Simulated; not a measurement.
All-electron atom: the nobelium ion No2+ in [Rn] 5f14.

Calculated with a radial shooting solver on a logarithmic mesh with Libxc functionals: Dirac Kohn-Sham, LDA (Slater exchange, Perdew-Wang correlation), spin-unpolarised, spherical densities, point nucleus; speed of light set to 685.18 atomic units (5 times the physical value, a model run).

Energy parts (eV):
total: -895223.24
kinetic: 901391.13
electron-nucleus: -2130033.81
Hartree: 347210.23
exchange-correlation: -13790.79

Orbitals (lengths in bohr, moments of r in powers of bohr):
[
 {"orbital": "1s1/2", "occ.": "2", "eigenvalue (eV)": "-125123.6", "<r^2>": "0.0002896", "small-component weight": "5.51e-03"},
 {"orbital": "2s1/2", "occ.": "2", "eigenvalue (eV)": "-22231.08", "<r^2>": "0.004403", "small-component weight": "1.25e-03"},
 {"orbital": "2p1/2", "occ.": "2", "eigenvalue (eV)": "-21587.15", "<r^2>": "0.003215", "small-component weight": "1.26e-03"},
 {"orbital": "2p3/2", "occ.": "4", "eigenvalue (eV)": "-21415.99", "<r^2>": "0.003260", "small-component weight": "1.25e-03"},
 {"orbital": "3s1/2", "occ.": "2", "eigenvalue (eV)": "-5794.629", "<r^2>": "0.02619", "small-component weight": "4.43e-04"},
 {"orbital": "3p1/2", "occ.": "2", "eigenvalue (eV)": "-5472.017", "<r^2>": "0.02374", "small-component weight": "4.42e-04"},
 {"orbital": "3p3/2", "occ.": "4", "eigenvalue (eV)": "-5432.433", "<r^2>": "0.02396", "small-component weight": "4.40e-04"},
 {"orbital": "3d3/2", "occ.": "4", "eigenvalue (eV)": "-4831.179", "<r^2>": "0.01794", "small-component weight": "4.37e-04"},
 {"orbital": "3d5/2", "occ.": "6", "eigenvalue (eV)": "-4820.068", "<r^2>": "0.01800", "small-component weight": "4.37e-04"},
 {"orbital": "4s1/2", "occ.": "2", "eigenvalue (eV)": "-1541.408", "<r^2>": "0.1137", "small-component weight": "1.66e-04"},
 {"orbital": "4p1/2", "occ.": "2", "eigenvalue (eV)": "-1386.962", "<r^2>": "0.1129", "small-component weight": "1.62e-04"},
 {"orbital": "4p3/2", "occ.": "4", "eigenvalue (eV)": "-1376.223", "<r^2>": "0.1138", "small-component weight": "1.61e-04"},
 {"orbital": "4d3/2", "occ.": "4", "eigenvalue (eV)": "-1087.809", "<r^2>": "0.1100", "small-component weight": "1.53e-04"},
 {"orbital": "4d5/2", "occ.": "6", "eigenvalue (eV)": "-1085.016", "<r^2>": "0.1103", "small-component weight": "1.53e-04"},
 {"orbital": "4f5/2", "occ.": "6", "eigenvalue (eV)": "-681.4977", "<r^2>": "0.09762", "small-component weight": "1.40e-04"},
 {"orbital": "4f7/2", "occ.": "8", "eigenvalue (eV)": "-680.6197", "<r^2>": "0.09776", "small-component weight": "1.40e-04"},
 {"orbital": "5s1/2", "occ.": "2", "eigenvalue (eV)": "-343.6409", "<r^2>": "0.4562", "small-component weight": "5.72e-05"},
 {"orbital": "5p1/2", "occ.": "2", "eigenvalue (eV)": "-279.8266", "<r^2>": "0.4892", "small-component weight": "5.33e-05"},
 {"orbital": "5p3/2", "occ.": "4", "eigenvalue (eV)": "-277.0304", "<r^2>": "0.4934", "small-component weight": "5.29e-05"},
 {"orbital": "5d3/2", "occ.": "4", "eigenvalue (eV)": "-163.8693", "<r^2>": "0.5890", "small-component weight": "4.42e-05"},
 {"orbital": "5d5/2", "occ.": "6", "eigenvalue (eV)": "-163.2501", "<r^2>": "0.5908", "small-component weight": "4.41e-05"},
 {"orbital": "5f5/2", "occ.": "6", "eigenvalue (eV)": "-28.8334", "<r^2>": "1.142", "small-component weight": "2.57e-05"},
 {"orbital": "5f7/2", "occ.": "8", "eigenvalue (eV)": "-28.7238", "<r^2>": "1.145", "small-component weight": "2.57e-05"},
 {"orbital": "6s1/2", "occ.": "2", "eigenvalue (eV)": "-54.3983", "<r^2>": "2.423", "small-component weight": "1.17e-05"},
 {"orbital": "6p1/2", "occ.": "2", "eigenvalue (eV)": "-37.2246", "<r^2>": "3.120", "small-component weight": "8.96e-06"},
 {"orbital": "6p3/2", "occ.": "4", "eigenvalue (eV)": "-36.8449", "<r^2>": "3.156", "small-component weight": "8.86e-06"},
 {"orbital": "6d3/2", "occ.": "0", "eigenvalue (eV)": "-13.9652", "<r^2>": "7.180", "small-component weight": "3.64e-06"},
 {"orbital": "6d5/2", "occ.": "0", "eigenvalue (eV)": "-13.9288", "<r^2>": "7.210", "small-component weight": "3.63e-06"},
 {"orbital": "7s1/2", "occ.": "0", "eigenvalue (eV)": "-12.9682", "<r^2>": "14.84", "small-component weight": "1.99e-06"}
]

The highest occupied level is 5f7/2 at -28.724 eV. The density falls to 0.001 e/bohr^3 at r = 3.47 bohr.

Run time: the calculation behind this took 0.26 s of wall time on one thread (processor not recorded).
